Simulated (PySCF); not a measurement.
NICS in isomers of C8H8O2.

NICS is the negative of the GIAO shielding at a point without a nucleus: at the ring centre (0) and 1 Å above and below it (1); zz is the component along the ring normal. Level: GIAO PBE0/pcSseg-1 (PySCF, non-relativistic, gas phase) on the GFN2-xTB geometries, one conformer each. Atom numbers follow the mapped SMILES.

**Question.** Order these rings by mean NICS(1)zz, lowest (most negative) first (ppm).
A. ring C4–C5–C7–C8–C9 in `[CH3:1][C:2]#[C:3][CH:4]1[C:5](=[O:6])[CH2:7][CH2:8][C:9]1=[O:10]`
B. ring C2–C3–C4–C5–C6–C9–C10 in `[O:1]=[c:2]1[cH:3][cH:4][cH:5][c:6]([CH2:7][OH:8])[cH:9][cH:10]1`
C. ring C5–C6–C7 in `[O:1]=[C:2]1[CH:3]=[C:4]([CH:5]2[CH2:6][CH2:7]2)[C:8](=[O:9])[CH2:10]1`
D. ring C3–C4–C5–C6–C9–C10 in `[CH3:1][O:2][c:3]1[cH:4][cH:5][c:6]([CH:7]=[O:8])[cH:9][cH:10]1`

**Answer.** D (-25.3), C (-23.6), B (-5.8), A (-3.2).

```csv
SMILES,ring,NICS(0),NICS(1),NICS(1)zz,HOMA,rms pucker (Å),ring atoms with four or more neighbours
COc1ccc(C=O)cc1,6-membered carbocycle; formal bonds all aromatic,-8.5,-10.7,-25.3,0.97,0.00,0
O=C1C=C(C2CC2)C(=O)C1,3-membered carbocycle; formal bonds all single,-43.7,-7.5,-23.6,–,0.00,3
O=c1cccc(CO)cc1,7-membered carbocycle; bonds drawn aromatic by RDKit's count,1.4,-3.0,-5.8,0.38,0.06,0
CC#CC1C(=O)CCC1=O,5-membered carbocycle; formal bonds all single,5.4,-1.3,-3.2,–,0.10,3
```

NICS(0) gives another order. The isotropic NICS(1) gives the same order. HOMA uses Krygowski's 1993 parameters; it is left out where a ring has a four-coordinate atom, a triple bond, no multiple bond or a kind of bond without parameters. NICS(1) and NICS(1)zz are means over the two faces.

Cost: 4 timed runs behind this (PBE0/pcSseg-1 NMR shielding; inputs of 18 atoms) took 30 s to 3.5 min of wall time each, on one thread of Intel Xeon at 2.5 GHz or Intel Xeon at 2.7 GHz (where recorded). Some hosts were shared with other jobs, which can slow a run.
